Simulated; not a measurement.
The numbers below are computed, except where a source is named.
Bh4+, 103 electrons, occupied as [Rn] 5f14 6d3 (the NIST ground configuration).

Level of theory: scalar-relativistic Kohn-Sham, PBE, spin-polarised, spherical densities, finite nucleus; open shells are filled with parallel spins first (spin-orbit coupling, left out, can overturn this in heavy ions); Fermi nuclear charge, rms radius 5.97 fm (estimated from 0.836 A^(1/3) + 0.57 fm) (a radial shooting solver on a logarithmic mesh with Libxc functionals).

Energy parts (eV):
part                       energy
total                 -1128634.04
kinetic                1439456.65
electron-nucleus      -2954979.14
Hartree                 403867.07
exchange-correlation    -16978.61

Orbitals (lengths in bohr, moments of r in powers of bohr; <r^-3> diverges for s and p1/2; r(90%) holds 90 % of the orbital's charge):
orbital  occ.  eigenvalue (eV)  <r^-3>  r(90%)
1s up       1        -169906.3       -  0.0202
1s down     1        -169906.3       -  0.0202
2s up       1        -33859.00       -  0.0707
2s down     1        -33858.90       -  0.0707
2p up       3        -26252.98   93240  0.0725
2p down     3        -26252.89   93240  0.0725
3s up       1        -8981.982       -   0.172
3s down     1        -8981.955       -   0.172
3p up       3        -6937.270   24050   0.187
3p down     3        -6937.242   24050   0.187
3d up       5        -5570.457    2257   0.177
3d down     5        -5570.398    2257   0.177
4s up       1        -2522.494       -   0.356
4s down     1        -2522.423       -   0.356
4p up       3        -1859.348    6833   0.397
4p down     3        -1859.284    6832   0.397
4d up       5        -1338.533   600.5   0.419
4d down     5        -1338.456   600.5   0.419
4f up       7        -836.4976   140.4   0.415
4f down     7        -836.4252   140.4   0.415
5s up       1        -649.8970       -   0.698
5s down     1        -649.7189       -   0.698
5p up       3        -432.5790    1872   0.807
5p down     3        -432.4296    1872   0.807
5d up       5        -247.6597   142.1   0.938
5d down     5        -247.5150   142.1   0.937
5f up       7         -78.2687   21.54    1.27
5f down     7         -77.8436   21.75    1.26
6s up       1        -139.6474       -    1.49
6s down     1        -138.7445       -    1.48
6p up       3         -85.6445   328.7    1.87
6p down     3         -83.8824   337.9    1.86
6d up       3         -43.2488   15.20    2.65
6d down     0         -40.8368   15.44    2.66

The highest occupied level is 6d up at -43.249 eV. Spin moment in Bohr magnetons: 3. For comparison, the ionisation energy in NIST's Atomic Spectra Database is 49.0 eV (semi-empirical). In exact Kohn-Sham theory the highest level is minus the ionisation energy, but local and semilocal functionals leave it too shallow, through self-interaction and a potential that decays too fast; potentials with the right tail come closer.

The run behind this needed 0.51 s (wall time) on one thread (processor not recorded).
